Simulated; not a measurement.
Consider the formal exchange of groups at a C–B bond: `NB(F)[CH2][GeH3]` + `F[SiH3]` → `F[SiH2][CH2][GeH3]` + `NBF`.

Calculated with an electronic-structure code (gas phase, PBE0-D4/def2-TZVP geometries, no zero-point term in ΔE). CCSD(T)/CBS is the MP2 limit (def2-TZVPP, def2-QZVPP) plus CCSD(T) − MP2 in def2-TZVPP, frozen cores. This one scheme is used for every species. Functionals use def2-TZVPP. B3LYP here is the variant with VWN-RPA as its local correlation; programs differ in this. For Ge outer-core shells are correlated without core-valence functions, which leaves a few kJ/mol of doubt a bond. Scalar relativity is left out up to krypton. Each species was taken in one conformer, which may not be the lowest.

```json
{"species": "`NB(F)[CH2][GeH3]`", "B3LYP-D4 energy (Eh)": "-2299.04907"}
{"species": "`F[SiH3]`", "B3LYP-D4 energy (Eh)": "-391.27327"}
{"species": "`F[SiH2][CH2][GeH3]`", "B3LYP-D4 energy (Eh)": "-2508.87813"}
{"species": "`NBF`", "B3LYP-D4 energy (Eh)": "-181.44465"}
```

Q: Work out ΔE.

A: ΔE = (-2508.87813) + (-181.44465) − (-2299.04907) − (-391.27327) = -0.00044 Eh = -0.01 eV. CCSD(T)/CBS gives -0.03 eV.

Largest T1 diagnostic among the species: 0.012.

Wall-clock times of runs on species here (5 to 12 atoms): PBE0-D4/def2-TZVPP single point (4 runs), 0.45 to 4.7 s each on 2 to 4 threads; CCSD(T)/def2-QZVPP single point (2 runs), 13 s to 2.8 min each on 2 threads. The processor was Arm Neoverse V1 (where recorded). Some hosts were shared, so the times are rough. The program was a development build.
